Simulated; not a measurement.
Consider the cleavage of the Si–Sb bond: `C=[N][SbH][SiH2]O` + `[NH2][ZnH]` → `O[SiH2][NH][ZnH]` + `C=[N][SbH2]`.

Program: an electronic-structure code. Geometries: PBE0-D4/def2-TZVP. ΔE: electronic, gas phase. CCSD(T)/CBS is the MP2 limit (def2-TZVPP, def2-QZVPP) plus CCSD(T) − MP2 in def2-TZVPP, frozen cores. Functionals use def2-TZVPP. B3LYP here is the variant with VWN-RPA as its local correlation; programs differ in this. Elements past krypton have def2 core potentials. For Sb outer-core shells are correlated without core-valence functions, which leaves a few kJ/mol of doubt a bond. Scalar relativity is left out up to krypton. Each species was taken in one conformer, which may not be the lowest.

```csv
level,ΔE (kcal/mol),difference from CCSD(T)/CBS
PBE-D4,-12.2,4.5
r2SCAN-D4,-16.6,0.1
PBE0-D4,-14.5,2.2
ωB97X-V,-17.4,-0.7
ωB97M-V,-18.0,-1.3
B2PLYP,-17.2,-0.5
PBE,-12.6,4.1
r2SCAN,-16.8,-0.1
PBE0,-15.0,1.7
B3LYP,-16.3,0.4
CCSD/def2-TZVPP,-19.0,-2.3
CCSD(T)/def2-TZVPP,-18.3,-1.6
HF/def2-QZVPP,-22.6,-5.9
HF/CBS(def2),-22.6,-5.9
MP2/CBS(def2),-15.9,0.8
CCSD/CBS(def2),-17.3,-0.6
CCSD(T)/CBS,-16.7,0
```

Largest T1 diagnostic among the species: 0.016.

In def2-TZVPP, CCSD(T) changes the Hartree–Fock value by +4.1 kcal/mol (the triples alone add +0.7 kcal/mol) and MP2 by +4.9 kcal/mol. From PBE to PBE0 (25 % exact exchange), in def2-TZVPP and without D4, ΔE moves by −2.4 kcal/mol.

Wall times of runs on species here (5 to 11 atoms): PBE-D4/def2-TZVPP single point (4 runs), 1.3 to 3.2 s each; CCSD(T)/def2-TZVPP single point (2 runs), 49 s to 5.8 min each. They ran on 2 to 4 threads of Arm Neoverse V1 or Arm Neoverse V2 (where recorded). Some hosts were shared, so the times are rough. The program was a development build.
